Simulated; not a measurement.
Species: Pd+. Configuration: [Kr] 4d9. Calculated with a radial shooting solver on a logarithmic mesh with Libxc functionals: Dirac Kohn-Sham, PBE, spin-unpolarised, spherical densities, finite nucleus; open shells fill j = l - 1/2 first; Fermi nuclear charge, rms radius 4.5318 fm.

Spin-orbit splittings of the eigenvalues, e(l+1/2) - e(l-1/2), with zeta = 2 splitting/(2l+1) and mean radii in bohr:

shell,occ.,splitting (eV),zeta (eV),<r> j=l-1/2,<r> j=l+1/2
2p,6,159.4,106.3,0.1171,0.1221
3p,6,27.78,18.52,0.3712,0.3820
3d,10,5.539,2.216,0.3556,0.3591
4p,6,4.452,2.968,1.019,1.051
4d,9,0.4792,0.1917,1.449,1.471
5p,0,0.2437,0.1625,3.706,3.815

The calculation behind this took 0.19 s (wall time) on one thread (processor not recorded).
